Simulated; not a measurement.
Results of a calculation; reference values are marked as such.
All-electron atom: O III in [He] 2s1.75 2p2 3p0.25 (fractional occupations, a model configuration).

Code: a radial shooting solver on a logarithmic mesh with Libxc functionals. Model: Dirac Kohn-Sham, BLYP, spin-unpolarised, spherical densities, point nucleus; open shells fill j = l - 1/2 first.

Energy parts (hartree):
total: -72.81076
kinetic: 72.78415
electron-nucleus: -164.38886
Hartree: 26.03746
exchange-correlation: -7.24351

Orbitals (lengths in bohr, moments of r in powers of bohr; r(90%) holds 90 % of the orbital's charge):
orbital,occ.,eigenvalue (hartree),r(90%),<r>,small-component weight
1s1/2,2,-20.67516,0.357,0.1993,7.76e-04
2s1/2,1.75,-2.23891,1.60,1.019,1.07e-04
2p1/2,2,-1.69385,1.64,0.9834,9.52e-05
2p3/2,0,-1.69183,1.64,0.9845,9.50e-05
3p1/2,0.25,-0.47142,5.03,3.368,2.00e-05
3p3/2,0,-0.47114,5.04,3.370,2.00e-05

The highest occupied level is 3p1/2 at -12.828 eV. The configuration is held as typed, so some empty levels lie below it. Summed over all electrons, <r^2> = 7.950 bohr^2, which gives a Langevin (diamagnetic) susceptibility term of -6.3 x 10^-6 cm^3/mol.

Cost: the calculation behind this needed 0.06 s on one thread (processor not recorded).
